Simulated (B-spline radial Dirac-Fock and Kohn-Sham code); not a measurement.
Binding energies of Cm²⁸⁺

System: curium as Cm²⁸⁺ in the configuration 1s2 2s2 2p6 3s2 3p6 3d10 4s2 4p6 4d10 4f14 5s2 5p6; nuclear rms radius 5.8153 fm (A = 247).

These are calculated numbers from a radial atomic solver; the model is Dirac-Fock (average of configuration) total-energy differences with a finite nucleus, the Breit interaction including its frequency dependence, and self-energy and vacuum-polarisation corrections. Electron correlation is not included. Energies are counted from the vacuum level.

All terms are in eV, carry their sign (relaxation lowers the binding energy) and add up to the binding energy; ⟨r⟩ is the mean radius of the orbital in the initial state.

```
subshell  −ε (Koopmans)  relaxation    Breit      QED  binding energy  ⟨r⟩ (bohr)
      1s       129974.7      -93.92  -558.14  -298.46        129024.1       0.013
      2s        25497.0      -50.68   -71.07   -50.81         25324.4       0.053
   2p1/2        24624.9      -56.74  -117.32    -5.05         24445.8       0.043
   2p3/2        19879.5      -49.88   -60.55    -6.88         19762.2       0.053
      3s         7173.4      -23.81   -14.58   -11.96          7123.1       0.138
   3p1/2         6777.1      -25.43   -24.32    -1.55          6725.8       0.129
   3p3/2         5658.3      -21.85   -11.82    -1.88          5622.7       0.148
   3d3/2         5041.2      -25.49   -10.72     0.80          5005.8       0.128
   3d5/2         4821.3      -24.33    -7.18     0.27          4790.0       0.133
      4s         2457.4       -6.50    -3.71    -3.26          2443.9       0.297
   4p1/2         2274.4       -6.70    -6.15    -0.35          2261.2       0.295
   4p3/2         1969.3       -5.19    -2.71    -0.46          1960.9       0.330
   4d3/2         1678.5       -5.62    -2.15     0.24          1670.9       0.324
   4d5/2         1622.3       -5.19    -1.26     0.11          1616.0       0.335
   4f5/2         1243.1       -6.09    -0.42     0.23          1236.9       0.317
   4f7/2         1228.0       -5.85    -0.02     0.18          1222.3       0.322
      5s         1079.6       -0.77    -1.14    -0.97          1076.7       0.584
   5p1/2          995.4       -0.80    -1.78    -0.09           992.7       0.596
   5p3/2          904.8       -0.59    -0.79    -0.13           903.3       0.652
```

For the deepest level, K (1s), the Breit terms make up -0.433 % of the binding energy, QED -0.231 % and orbital relaxation -0.073 %.

Spin-orbit splittings: 2p 4683.6 eV, 3p 1103.0 eV, 3d 215.8 eV, 4p 300.3 eV, 4d 54.96 eV, 4f 14.58 eV, 5p 89.39 eV.

Going to the tabulated ground configuration of the next ion removes an electron from O3 (5p3/2), computed at 903.3 eV. NIST lists 910 ± 50 eV as the ionisation energy of this species (theoretical), +6.70 eV from the computed value, within the stated uncertainty.
